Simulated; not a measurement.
Species: C₄H₈OSi, charge 0, multiplicity 1. 
Geometry from a B3LYP-D3(BJ)/def2-TZVP optimisation:
```
C
C 1 1.3328
H 2 1.0821 1 120.16
H 2 1.0827 3 118.13 1 179.98
C 1 1.5017 2 123.55 3 179.98
H 5 1.0891 1 111.00 2 -0.07
H 5 1.0931 6 107.93 1 -122.34
H 5 1.0932 6 107.91 7 -115.32
C 1 1.5044 2 118.45 3 0.10
O 9 1.2168 1 121.93 2 -1.17
Si 9 1.9412 10 117.14 1 -179.91
H 11 1.4750 9 107.18 10 0.16
H 11 1.4830 12 110.43 9 120.25
H 11 1.4831 12 110.43 13 119.54
```

Property: vertical electron affinity (to the doublet state of charge -1; a negative value means that the extra electron is unbound and the number depends on the basis; each state is the SCF solution reached for its spin; for the singlet the Hartree-Fock reference is unstable and T1 is 0.014), in eV. Correlated levels leave the core frozen unless marked. UHF or UKS for open shells. No spin-orbit coupling. Non-relativistic. Anions need diffuse functions: aug- sets have them; def2-D sets add few. CBS marks a two-point X^-3 extrapolation of the correlation energy; Hartree-Fock from the larger set.

| level | program | vertical electron affinity (eV) |
|---|---|---|
| HF/aug-cc-pV(D+d)Z | unnamed code | -0.57 |
| HF/aug-cc-pV(T+d)Z | unnamed code | -0.56 |
| HF/aug-cc-pV(Q+d)Z | unnamed code | -0.52 |
| SVWN5/def2-TZVPD | unnamed code | 0.60 |
| r2SCAN/def2-TZVPD | unnamed code | 0.43 |
| B3LYP/def2-TZVPD | unnamed code | 0.36 |
| PBE0/def2-TZVPD | unnamed code | 0.36 |
| BHLYP/def2-TZVPD | unnamed code | 0.15 |
| CAM-B3LYP/def2-TZVPD | unnamed code | 0.31 |
| wB97M-V/def2-TZVPD | unnamed code | 0.18 |
| wB97X-V/def2-TZVPD | unnamed code | 0.17 |
| wB97X/def2-TZVPD | unnamed code | 0.20 |
| B2PLYP/def2-TZVPD | unnamed code | 0.16 |
| MP2/aug-cc-pV(D+d)Z | unnamed code | -0.13 |
| RI-MP2/aug-cc-pV(T+d)Z | unnamed code | -0.02 |
| RI-MP2/aug-cc-pV(Q+d)Z | unnamed code | -0.79 |
| RI-MP2/CBS(aug-cc-pV(T+d)Z,aug-cc-pV(Q+d)Z) | unnamed code | -1.38 |
| SCS-MP2/aug-cc-pV(D+d)Z | unnamed code | -0.31 |
| CCSD/aug-cc-pV(D+d)Z | unnamed code | -0.06 |
| CCSD(T)/aug-cc-pV(D+d)Z | unnamed code | -0.02 |
